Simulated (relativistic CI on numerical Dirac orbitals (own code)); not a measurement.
## Hyperfine structure of Pa⁷⁰⁺, mass number 231

Calculated at this level of theory: Dirac-Coulomb-Breit CI, orbitals from a KLI potential per configuration, model QED, unscaled Slater integrals (own radial code, finite nucleus).

CI space (outside the closed core [Ne]): 3s2.3p6.3d3, 3s2.3p5.3d4, 3s.3p6.3d4, 3s2.3p6.3d2.4s, 3s2.3p6.3d2.4p, 3s2.3p6.3d2.4d, 3s2.3p5.3d3.4s, 3s2.3p6.3d2.4f, 3s2.3p5.3d3.4p, 3s.3p6.3d3.4s, 3s2.3p6.3d.4s.4p, 3p6.3d5, 3p5.3d6, 3p5.3d5.4s, 3s2.3p6.3d.4s2, 3s2.3p6.4s2.4p, 3s2.3p6.4s2.4d, 3p6.3d4.4s, 3p5.3d4.4s2. Double excitations out of closed p, d and f shells are left out; levels of such configurations are missing from the list, as are those of other unlisted configurations, and high levels can miss mixing partners. These lack a partner that the ground configuration has and come out too high: 3s2.3p5.3d3.4p.

Nuclear spin I = 3/2, μ = 1.99 μN, Q = -1.72 b (tables of Stone and Pyykkö). The electronic factors are computed for point nuclear moments, without core polarisation or the Bohr-Weisskopf and QED corrections.

| Level | E (eV) | A (GHz) | B (GHz) |
| --- | --- | --- | --- |
| 3s2.3p6.3d3 4F_5/2 | 183.721 | 175.4 | 147 |
| 3s2.3p6.3d3 2G_7/2 | 196.899 | 194.2 | -124 |
| 3s2.3p6.3d3 4P_1/2 | 199.031 | -127.3 |  |
| 3s2.3p6.3d3 2D_5/2 | 232.474 | 123.7 | -468 |
| 3s2.3p6.3d3 4F_7/2 | 378.390 | 138.4 | 55.7 |
| 3s2.3p6.3d3 2H_11/2 | 395.996 | 168.7 | -533 |
| 3s2.3p6.3d3 2P_1/2 | 396.633 | -64.4 |  |

Levels with J = 0, under 50 % of one LS term, or S terms without an open s electron are left out. Small factors come from cancelling terms and can be off by tens of per cent or more.

At this charge energies of transitions that change n are usually good to better than 1 %, and those within a shell (Δn = 0) to a few per cent.

Task: Give the hyperfine levels of 3s2.3p6.3d3 4F_5/2 relative to its centre of gravity.

Result: With K = F(F + 1) − I(I + 1) − J(J + 1), E = AK/2 + B[¾K(K + 1) − I(I + 1)J(J + 1)]/[2I(2I − 1)J(2J − 1)]: F = 1: -817.9, F = 2: -584.7, F = 3: -124.7, F = 4: 694.5 GHz.

LS names give the leading component of a level, which can be under half, so a name can repeat, a term be missing and a line seem to break the LS rules.

The calculation behind this took 0.98 s (wall time) on one thread of Intel Xeon 6975P-C (Granite Rapids). The host was shared with other jobs.
